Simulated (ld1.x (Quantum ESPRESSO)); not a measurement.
# potassium (K): excitation energies, all-electron against PAW

* Element: K
* Generator: ld1.x (Quantum ESPRESSO) 7.5
* Type: PAW
* Functional: LDA (PZ)
* Relativity: scalar-relativistic
* Frozen core: [Ne]
* Valence charge: 9
* Reference configuration: 3s2 3p6 4s0.5 4p0.5
* Partial waves: 3s (bound): rcut 1.70, rcutus 2.05 bohr; 4s (bound): rcut 1.70, rcutus 2.05 bohr; 3p (bound): rcut 2.10, rcutus 2.30 bohr; 4p (bound): rcut 2.10, rcutus 2.30 bohr; 3d channel at -0.05 Ry: rcut 2.20, rcutus 2.55 bohr; 3d channel at 0.65 Ry: rcut 2.20, rcutus 2.55 bohr
* Local potential: all-electron potential smoothed inside 1.65 bohr (lloc = -2)
* Core correction: Bessel-smoothed model core inside 1.65 bohr
* Augmentation charge: BG, radius 1.55 bohr

Energies are relative to the spin-unpolarised reference configuration 3s2 3p6 4s0.5 4p0.5; without spin polarisation the order of configurations can differ from experiment. Spin-polarised rows fill each open shell by Hund’s rule, majority spin first.

Its overlap operator is not positive definite in a basis up to 400 Ry (lowest eigenvalue s -0.02), so the file is unfit for use: the generalised eigenproblem breaks down once the basis is large enough, and its test numbers describe a broken file.

```tsv
valence configuration	charge	ΔE all-electron (eV)	error AE − PS (meV)
3s2 3p6 4s1 4p0	0	-0.803	0.0
3s2 3p6 4s0 4p0	+1	3.604	+0.5
3s2 3p6 4s0.5 4p0	+0.5	0.907	-0.1
3s2 3p6 4s0 4p1	0	0.828	0.0
3s1 3p6 4s1 4p0	+1	41.026	+137
3s2 3p5 4s1 4p0	+1	24.160	+498
3s2 3p6 4s0.5 4p0.5 (spin-polarised)	0	-0.113	0.0
3s2 3p6 4s1 4p0 (spin-polarised)	0	-0.943	+0.2
```

Levels in the configuration 3s2 3p6 4s0 4p1:

```json
{"level": "3s", "all-electron (eV)": "-36.680", "pseudo (eV)": "-36.683"}
{"level": "3p", "all-electron (eV)": "-20.314", "pseudo (eV)": "-20.322"}
{"level": "4p", "all-electron (eV)": "-1.410", "pseudo (eV)": "-1.410"}
```

The ghost test of this file was not conclusive.

Cost: the calculation behind this took 1.8 s (wall time) on one thread (processor not recorded).
